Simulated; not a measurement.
Compare A (`FC[SiH]1CC1`) with its isomer B (`C=C(C)[SiH2]F`).

Computed with an electronic-structure code on PBE0-D4/def2-TZVP structures; ΔE is electronic, products minus reactants. CCSD(T)/CBS adds triple-zeta CCSD(T) − MP2 to the extrapolated MP2 energy (def2 sets, frozen cores). Functionals use def2-TZVPP. B3LYP here is the variant with VWN-RPA as its local correlation; programs differ in this. One conformer a species, not always the lowest.

Q: Which isomer does CCSD(T)/CBS put lower? Give the gap. (Estimate.)

A: the program gave: B, by 255.5 kJ/mol.

Q: Give E(B) − E(A) in kJ/mol with B3LYP, r2SCAN-D4, PBE-D4, B2PLYP, B3LYP-D4, HF/def2-TZVPP, CCSD(T)/def2-TZVPP. (Best estimate.)

A: Computed: B3LYP -249.6, r2SCAN-D4 -236.3, PBE-D4 -219.8, B2PLYP -254.5, B3LYP-D4 -252.2, HF/def2-TZVPP -284.9, CCSD(T)/def2-TZVPP -253.9. None reverses the order clearly.

Largest T1 diagnostic: 0.011.

In def2-TZVPP, CCSD(T) changes the Hartree–Fock value by +31.0 kJ/mol (the triples alone add +2.7 kJ/mol) and MP2 changes it by +29.1 kJ/mol. From PBE to PBE0 (25 % exact exchange), in def2-TZVPP and without D4, E(B) − E(A) moves by −6.4 kJ/mol.

Wall times of runs on species here (12 atoms): PBE-D4/def2-TZVPP single point (2 runs), 2.1 to 2.6 s each; CCSD(T)/def2-TZVPP single point (2 runs), 2.1 to 2.6 min each. They ran on 4 threads of Arm Neoverse V1 or Arm Neoverse V2. The hosts were shared, and the program was a development build.
